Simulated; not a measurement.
Someone proposes this structure and relaxes it. C2H9NSi (intended: SMILES C[C@H](N)[SiH3]), positions of C2 and N3 exchanged.

```xyz
13

C     -1.0027    -1.0615    -0.1060
C     -0.7847     1.3507     0.2845
N     -0.1066     0.0624     0.4151
Si     1.5051     0.0943    -0.5522
H     -1.2654    -0.8894    -1.1720
H     -1.9396    -1.1061     0.4889
H     -0.4871    -2.0412    -0.0112
H      0.1327    -0.1298     1.4847
H     -0.1761     2.0864     0.7123
H     -1.6529     1.3258     0.8678
H      1.2199     0.3460    -1.9727
H      2.3694     1.1624    -0.0288
H      2.1880    -1.2001    -0.4104
```
Charge 0, spin multiplicity 1.

Problem. What does the optimisation end at, by B3LYP (VWN5)-D3(BJ)/def2-TZVP, restricted as run?

Solution. After 27 energy evaluations the energy has fallen by 59.9 kcal/mol and it rearranges, SMILES CNC[SiH3]. Against the start: No longer counted as bonds: N3–Si4 (1.88 → 2.81 Å). Newly counted as bonds: C2–Si4 (2.74 → 1.89 Å). The end point (C1): minimum.

Final geometry:
Distances (Å): C1–N3 1.455, C1–H5 1.091, C1–H6 1.103, C1–H7 1.091, C2–N3 1.464, C2–Si4 1.894, C2–H9 1.094, C2–H10 1.105, N3–H8 1.012, Si4–H11 1.483, Si4–H12 1.485, Si4–H13 1.481; angles (°): N3–C1–H5 110.1, N3–C1–H6 113.6, N3–C1–H7 109.5, H5–C1–H6 107.5, H5–C1–H7 107.6, H6–C1–H7 108.4, N3–C2–Si4 112.8, N3–C2–H9 108.5, N3–C2–H10 113.0, Si4–C2–H9 106.0, Si4–C2–H10 109.7, H9–C2–H10 106.3, C1–N3–C2 113.8, C1–N3–H8 109.3, C2–N3–H8 109.6, C2–Si4–H11 112.1, C2–Si4–H12 108.6, C2–Si4–H13 110.1, H11–Si4–H12 108.0, H11–Si4–H13 108.7, H12–Si4–H13 109.3.

Another start of this set ends 50.5 kcal/mol lower at this level (C[SiH](C)N; Cs). Bonds are judged by distance (1.2 times the sum of covalent radii, 1.32 for bridging hydrogen, 1.5 where pieces are held stiffly; atoms across a flat four-ring of two O, N, S or halogen bridges, and doubly bridged s-block atoms, are not joined).
